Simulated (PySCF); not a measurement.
Spectrum to structure. Computed with PySCF 2.14.0, density-fitted response routines, TDDFT wB97X-D/def2-SVPD, vertical, gas phase, core orbitals frozen in the response. Geometries: GFN2-xTB, one conformer each.

```tsv
state	E (eV)	λ (nm)	f
S1	4.80	258.5	0.0001
S2	5.68	218.2	0.154
S3	6.16	201.3	0.0018
S4	6.69	185.4	0.0068
S5	7.09	175.0	0.012
S6	7.30	169.9	0.0075
S7	7.48	165.8	0.024
S8	7.54	164.5	0.0068
```

Triplets computed (Tamm–Dancoff): 4.02, 4.44, 6.10 eV.

Orbital energies (eV): HOMO-3 -11.88, HOMO-2 -11.62, HOMO-1 -11.18, HOMO -8.66, LUMO 1.13, LUMO+1 1.31, LUMO+2 1.73.

Question: Which candidate is it?
A. `N#C[C@H]1C=C(F)SC1`
B. `F/C=C(/F)C#CC1CC1`
C. `n1nc(c(cn1)C)C`

Answer: A. Its S1 lies at 4.80 eV; the nearest of the others has S1 at 5.15 eV. S1 is HOMO→LUMO (84%). Löwdin shares by element: HOMO sulfur 45%, carbon 43% or more; LUMO sulfur 50%, carbon 21% or more, nitrogen 5% (atoms not listed hold the other 23%). At the same level the other candidates give, for their lowest levels:
- `Cc1cnnnc1C`: 3.71 eV (f 0.005); 4.02 eV (f 0.000); 4.39 eV (f 0.000); 4.63 eV (f 0.005); 5.95 eV (f 0.013); T1 2.80 eV; HOMO -8.76, LUMO 0.22 eV
- `F/C=C(/F)C#CC1CC1`: 5.15 eV (f 0.000); 5.42 eV (f 0.363); 5.89 eV (f 0.001); 6.78 eV (f 0.001); 7.12 eV (f 0.387); T1 3.40 eV; HOMO -8.44, LUMO 0.89 eV

Cost: 3 timed runs behind this (TDDFT wB97X-D/def2-SVPD; inputs of 12 to 15 atoms) took 41 to 94 s of wall time each, on one thread of various Arm Neoverse and Intel Xeon processors. The hosts were shared, so the times are rough.
